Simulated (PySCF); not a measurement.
Members of one series of related molecules.

All values: PBE0/pcSseg-1 (PySCF) at GFN2-xTB geometries, gas phase, one conformer each.

Question: Rank by HOMO energy, highest first.
A. `P[Si]1(CC[C@@H]1N(C)C)P`
B. `CN[C@H]1CC[Si]1(P)P`
C. `P[Si]1(P)CCC1`
D. `C[C@H]1CC[Si]1(P)P`

Answer: A (-5.87 eV), B (-6.30 eV), D (-7.16 eV), C (-7.30 eV).

Question: Rank by LUMO energy, lowest first.
A. `CN(C)[C@H]1CC[Si]1(P)P`
B. `C1[Si]([C@H](C1)C)(P)P`
C. `C=N[C@@H]1CC[Si]1(P)P`
D. `C1[C@@H]([Si](P)(C1)P)C(Cl)Cl`

Answer: C (-0.42 eV), D (-0.24 eV), B (-0.07 eV), A (0.14 eV).

All values together:

```json
{"SMILES": "P[Si]1(P)CCC1", "change": "parent", "formula": "C3H10P2Si", "μ (D)": "0.94", "HOMO (eV)": "-7.30", "LUMO (eV)": "0.00", "lowest IAO charge (e)": "-0.540 (C)", "highest IAO charge (e)": "+0.662 (Si)", "lowest Hirshfeld charge (e)": "-0.169 (C)", "highest Hirshfeld charge (e)": "+0.285 (Si)"}
{"SMILES": "C=N[C@@H]1CC[Si]1(P)P", "change": "H on C replaced by N=CH2", "formula": "C4H11NP2Si", "μ (D)": "1.35", "HOMO (eV)": "-7.06", "LUMO (eV)": "-0.42", "lowest IAO charge (e)": "-0.534 (C)", "highest IAO charge (e)": "+0.658 (Si)", "lowest Hirshfeld charge (e)": "-0.167 (C)", "highest Hirshfeld charge (e)": "+0.280 (Si)"}
{"SMILES": "[SiH3]C[C@H]1CC[Si]1(P)P", "change": "H on C replaced by CH2SiH3", "formula": "C4H14P2Si2", "μ (D)": "0.86", "HOMO (eV)": "-7.12", "LUMO (eV)": "-0.33", "lowest IAO charge (e)": "-0.528 (C)", "highest IAO charge (e)": "+0.634 (Si)", "lowest Hirshfeld charge (e)": "-0.168 (C)", "highest Hirshfeld charge (e)": "+0.304 (Si)"}
{"SMILES": "F[C@@H]1CC[Si]1(P)P", "change": "H on C replaced by F", "formula": "C3H9FP2Si", "μ (D)": "1.50", "HOMO (eV)": "-7.24", "LUMO (eV)": "-0.51", "lowest IAO charge (e)": "-0.533 (C)", "highest IAO charge (e)": "+0.629 (Si)", "lowest Hirshfeld charge (e)": "-0.166 (C)", "highest Hirshfeld charge (e)": "+0.270 (Si)"}
{"SMILES": "P[Si]1(P)CC[C@@H]1C(Cl)Cl", "change": "H on C replaced by CHCl2", "formula": "C4H10Cl2P2Si", "μ (D)": "3.08", "HOMO (eV)": "-7.19", "LUMO (eV)": "-0.24", "lowest IAO charge (e)": "-0.529 (C)", "highest IAO charge (e)": "+0.639 (Si)", "lowest Hirshfeld charge (e)": "-0.168 (C)", "highest Hirshfeld charge (e)": "+0.259 (Si)"}
{"SMILES": "CN(C)[C@H]1CC[Si]1(P)P", "change": "H on C replaced by NMe2", "formula": "C5H15NP2Si", "μ (D)": "0.75", "HOMO (eV)": "-5.87", "LUMO (eV)": "0.14", "lowest IAO charge (e)": "-0.532 (C)", "highest IAO charge (e)": "+0.566 (Si)", "lowest Hirshfeld charge (e)": "-0.169 (C)", "highest Hirshfeld charge (e)": "+0.256 (Si)"}
{"SMILES": "N#CC[C@@H]1CC[Si]1(P)P", "change": "H on C replaced by CH2CN", "formula": "C5H11NP2Si", "μ (D)": "3.10", "HOMO (eV)": "-7.37", "LUMO (eV)": "-0.29", "lowest IAO charge (e)": "-0.528 (C)", "highest IAO charge (e)": "+0.642 (Si)", "lowest Hirshfeld charge (e)": "-0.235 (N)", "highest Hirshfeld charge (e)": "+0.277 (Si)"}
{"SMILES": "C[C@H]1CC[Si]1(P)P", "change": "H on C replaced by CH3", "formula": "C4H12P2Si", "μ (D)": "0.92", "HOMO (eV)": "-7.16", "LUMO (eV)": "-0.07", "lowest IAO charge (e)": "-0.532 (C)", "highest IAO charge (e)": "+0.643 (Si)", "lowest Hirshfeld charge (e)": "-0.169 (C)", "highest Hirshfeld charge (e)": "+0.278 (Si)"}
{"SMILES": "CN[C@H]1CC[Si]1(P)P", "change": "H on C replaced by NHCH3", "formula": "C4H13NP2Si", "μ (D)": "1.49", "HOMO (eV)": "-6.30", "LUMO (eV)": "-0.20", "lowest IAO charge (e)": "-0.526 (C)", "highest IAO charge (e)": "+0.632 (Si)", "lowest Hirshfeld charge (e)": "-0.167 (C)", "highest Hirshfeld charge (e)": "+0.269 (Si)"}
```

Conformers: `[PH2:1][Si:2]1([PH2:3])[CH2:4][CH2:5][CH2:6]1` with H–P1–Si2–P3 -134° and -41°, P1–Si2–P3–H -142° and -50°; `[CH2:1]=[N:2][C@@H:3]1[CH2:4][CH2:5][Si:6]1([PH2:7])[PH2:8]` with C1–N2–C3–C4 -144°, C5–Si6–P7–H -106° and -13°, C5–Si6–P8–H -86° and 180°, N2–C3–C4–C5 -129°, C3–C4–C5–Si6 15°, C4–C5–Si6–P7 -122°, N2–C3–Si6–C5 127°; `[SiH3:1][CH2:2][C@H:3]1[CH2:4][CH2:5][Si:6]1([PH2:7])[PH2:8]` with Si1–C2–C3–C4 -177°, C5–Si6–P7–H -123° and -31°, C5–Si6–P8–H -88° and 179°, C2–C3–C4–C5 138°, C3–C4–C5–Si6 -15°, C4–C5–Si6–P7 -94°, C2–C3–Si6–C5 -132°; `[F:1][C@@H:2]1[CH2:3][CH2:4][Si:5]1([PH2:6])[PH2:7]` with C4–Si5–P6–H -130° and -38°, C4–Si5–P7–H -83° and -176°, F1–C2–C3–C4 -131°, C2–C3–C4–Si5 13°, C3–C4–Si5–P6 -120°, F1–C2–Si5–C4 125°; `[PH2:1][Si:2]1([PH2:3])[CH2:4][CH2:5][C@@H:6]1[CH:7]([Cl:8])[Cl:9]` with H–P1–Si2–P3 33° and 125°, P1–Si2–P3–H -67° and -160°, C5–C6–C7–Cl8 -173°; `[CH3:1][N:2]([CH3:3])[C@H:4]1[CH2:5][CH2:6][Si:7]1([PH2:8])[PH2:9]` with C1–N2–C4–C5 170°, C6–Si7–P8–H -171° and 97°, C6–Si7–P9–H -69° and 23°, N2–C4–C5–C6 147°, C4–C5–C6–Si7 -17°, C5–C6–Si7–P8 123°, N2–C4–Si7–C6 -139°; `[N:1]#[C:2][CH2:3][C@@H:4]1[CH2:5][CH2:6][Si:7]1([PH2:8])[PH2:9]` with C2–C3–C4–C5 171°, C6–Si7–P8–H 83° and 176°, C6–Si7–P9–H 101° and -166°, C3–C4–C5–C6 -137°, C4–C5–C6–Si7 17°, C5–C6–Si7–P8 -130°, C3–C4–Si7–C6 132°; `[CH3:1][C@H:2]1[CH2:3][CH2:4][Si:5]1([PH2:6])[PH2:7]` with C4–Si5–P6–H -97° and -5°, C4–Si5–P7–H -177° and -84°, C1–C2–C3–C4 135°, C2–C3–C4–Si5 -14°, C3–C4–Si5–P6 -95°, C1–C2–Si5–C4 -130°; `[CH3:1][NH:2][C@H:3]1[CH2:4][CH2:5][Si:6]1([PH2:7])[PH2:8]` with C1–N2–C3–C4 178°, C5–Si6–P7–H -175° and 92°, C5–Si6–P8–H 120° and 27°, N2–C3–C4–C5 134°, C3–C4–C5–Si6 -18°, C4–C5–Si6–P7 -92°, N2–C3–Si6–C5 -130°.

Q: Give the shifts from the parent, `P[Si]1(P)CCC1`.

A: 
```tsv
SMILES	change in μ (D)	change in HOMO (eV)	change in LUMO (eV)
C=N[C@@H]1CC[Si]1(P)P	+0.41	+0.24	-0.42
[SiH3]C[C@H]1CC[Si]1(P)P	-0.08	+0.18	-0.33
F[C@@H]1CC[Si]1(P)P	+0.56	+0.06	-0.51
P[Si]1(P)CC[C@@H]1C(Cl)Cl	+2.14	+0.11	-0.24
CN(C)[C@H]1CC[Si]1(P)P	-0.19	+1.43	+0.14
N#CC[C@@H]1CC[Si]1(P)P	+2.16	-0.07	-0.29
C[C@H]1CC[Si]1(P)P	-0.02	+0.14	-0.07
CN[C@H]1CC[Si]1(P)P	+0.55	+1.00	-0.20
```

Time and hardware: 9 timed runs behind this (PBE0/pcSseg-1 NMR shielding; inputs of 16 to 24 atoms) needed 46 s to 2.1 min of wall time each (median 99 s), on one thread of Arm Neoverse N1. The hosts were shared with other jobs.
